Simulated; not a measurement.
Compare A (`C=C(F)C(F)(F)F`) with its isomer B (`F[C@H]1[C@H](F)C1(F)F`).

Program: an electronic-structure code. Geometries: PBE0-D4/def2-TZVP. ΔE: electronic, gas phase. CBS: MP2 limit from def2 TZ/QZ plus the TZ coupled-cluster correction, frozen cores. DFT in def2-TZVPP.

A:

Z-matrix (Å, degrees):
```
C
F 1 1.335
C 1 1.505 2 110.9
F 1 1.332 2 108.1 3 -122.2
F 1 1.335 2 107.4 3 121.4
F 3 1.331 1 111.1 2 59.8
C 3 1.315 1 125.9 2 -120.2
H 7 1.082 3 120.5 1 180.0
H 7 1.079 3 119.9 1 -0.0
```

B:

Z-matrix (Å, degrees):
```
C
C 1 1.508
F 1 1.348 2 119.1
C 1 1.492 2 59.6 3 -111.0
H 1 1.087 2 116.5 3 143.8
F 2 1.348 1 119.1 3 -137.9
H 2 1.087 1 116.5 3 5.8
F 4 1.332 1 120.3 2 107.1
F 4 1.332 1 117.9 2 -111.0
```

(1) Which isomer does CCSD(T)/CBS put lower? Give the gap. (Estimate.)

(2) Give E(B) − E(A) in kcal/mol with r2SCAN-D4, CCSD(T)/def2-TZVPP, LDA (SPW92), PBE-D4, CCSD(T)/def2-SVP, CCSD/def2-TZVPP, MP2/def2-TZVPP. (An estimate is asked.)

(3) Does the order hold for the free energy at 298.15 K (harmonic terms from PBE0-D4)? (Estimate.)

Largest T1 diagnostic: 0.012.

## Answers

(1) The calculation gave: A, by 35.4 kcal/mol.

(2) Computed: r2SCAN-D4 34.4, CCSD(T)/def2-TZVPP 35.6, LDA (SPW92) 30.2, PBE-D4 31.2, CCSD(T)/def2-SVP 35.9, CCSD/def2-TZVPP 35.1, MP2/def2-TZVPP 35.0. None reverses the order clearly.

(3) Computed: Yes: G(B) − G(A) = +36.4 kcal/mol.

Leaving LDA and LC-ωPBE aside and taking each functional with its dispersion term where it has one, the values, not all of them listed here, spread over 4.4 kcal/mol, from PBE0-D4 to BLYP-D4. LDA lies −0.8 kcal/mol from PBE without D4. In def2-TZVPP, CCSD(T) changes the Hartree–Fock value by −1.6 kcal/mol (the triples alone add +0.5 kcal/mol) and MP2 changes it by −2.2 kcal/mol.

Wall times of runs on species here (9 atoms): BLYP-D4/def2-TZVPP single point (2 runs), 1.7 to 1.8 s each; PBE-D4/def2-TZVPP single point (2 runs), 2 to 2.3 s each; r2SCAN-D4/def2-TZVPP single point (2 runs), 3.3 to 4.8 s each; CCSD(T)/def2-SVP single point (2 runs), 8 to 11 s each; PBE0-D4/def2-TZVP vibrational analysis (2 runs), 1.9 to 2.4 min each; CCSD(T)/def2-TZVPP single point (2 runs), 3.3 to 5.3 min each. They ran on 4 threads of Arm Neoverse V1 (where recorded). Some hosts were shared, so the times are rough. The program was a development build.
